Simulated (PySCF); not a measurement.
C2H10BN, charge +1, multiplicity 2. Atoms are numbered in the order given.

```xyz
14

B      1.1678     0.3234     0.9000
H      2.1826    -0.4330     0.6650
H      2.0846     0.5925     0.0381
H      1.1422     0.9306     1.9231
C     -0.0045    -1.1472    -0.8530
N     -0.1531    -0.1596     0.2664
C     -0.9982     1.0257    -0.1366
H     -0.9982    -1.4581    -1.2001
H      0.5373    -0.6669    -1.6785
H      0.5540    -2.0217    -0.4955
H     -0.6663    -0.6300     1.0250
H     -1.9768     0.6657    -0.4805
H     -0.4897     1.5587    -0.9501
H     -1.1202     1.6911     0.7270
```
Charge +1, spin multiplicity 2.

Geometry optimised at B3LYP-D3(BJ)/def2-SVP. The spin state was assumed, not searched. The isomer is the one that the SMILES or the coordinates give; other isomers of the formula were not compared.

Calculation: PySCF with TDA-PBE/def2-SVPD.

Vertical excitations. The molecule is in vacuum.

| state | energy (eV) | λ (nm) | f | main pairs |
|---|---|---|---|---|
| root 1 | 3.67 | 338 | 0.000 | β HOMO→LUMO 99 % |
| root 2 | 4.36 | 284 | 0.003 | β HOMO−1→LUMO 99 % |
| root 3 | 4.54 | 273 | 0.001 | β HOMO−2→LUMO 100 % |
| root 4 | 4.93 | 251 | 0.003 | β HOMO−3→LUMO 99 % |
| root 5 | 5.08 | 244 | 0.003 | β HOMO−4→LUMO 99 % |
| root 6 | 6.72 | 185 | 0.008 | α HOMO→LUMO 100 % |
| root 7 | 6.89 | 180 | 0.008 | β HOMO−5→LUMO 98 % |
| root 8 | 7.33 | 169 | 0.013 | β HOMO−6→LUMO 98 % |
| root 9 | 7.73 | 160 | 0.027 | α HOMO→LUMO+1 84 %, α HOMO→LUMO+2 15 % |
| root 10 | 8.16 | 152 | 0.107 | α HOMO→LUMO+2 76 %, α HOMO→LUMO+1 13 % |
Unrestricted roots are not spin-pure.
